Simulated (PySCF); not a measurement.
Isomers of C3H6CuNO (singlet state). Theory: PySCF, PBE0-D3(BJ)/def2-SVP geometry optimisation, gas phase. One conformer each; no zero-point energy, no entropy. No frequencies were run at this level. Point groups hold within 0.08 Å.

**Question.** Rank from lowest to highest electronic energy at this level (kcal/mol).
A. Cu(NCMe)(OMe), `CC#[N]->[Cu][O]C`
B. Cu(CNMe)(OMe) (`C[N+]#[C-]->[Cu][O]C`)

**Answer.** A (0.0), B (11.0).

```json
{"SMILES": "CC#[N]->[Cu][O]C", "E (Eh)": "-1887.47767", "E rel (kcal/mol)": "0.0", "dipole (D)": "9.73", "point group": "near Cs", "A, B, C (MHz)": "30651, 840.1, 826.2"}
{"SMILES": "C[N+]#[C-]->[Cu][O]C", "E (Eh)": "-1887.46012", "E rel (kcal/mol)": "11.0", "dipole (D)": "8.70", "point group": "–", "A, B, C (MHz)": "30972, 833.2, 819.8"}
```

**Question.** How do the relative energies change in single points at B3LYP/pcSseg-1 (pcSseg-2 on Cu) (no added dispersion term) on the same geometries?

**Answer.** 
| SMILES | PBE0-D3(BJ)/def2-SVP (kcal/mol) | B3LYP/pcSseg-1 (pcSseg-2 on Cu) (kcal/mol) | shift |
| --- | --- | --- | --- |
| CC#[N]->[Cu][O]C | 0.0 | 0.0 | 0.0 |
| C[N+]#[C-]->[Cu][O]C | 11.0 | 12.0 | +1.0 |

Each column counts from its own lowest isomer. The order is unchanged; the largest shift is 1.0 kcal/mol.

Wall time of the runs with 12 atoms in the input: B3LYP/pcSseg-1 Cu:pcSseg-2 NMR shielding (2 runs), 24 to 49 s each; PBE0-D3(BJ)/def2-SVP geometry optimisation (2 runs), 69 s to 2.8 min each. They ran on one thread of AMD EPYC or Arm Neoverse V2. The times give a sense of scale, and aren't a controlled comparison. The hosts were shared with other jobs.
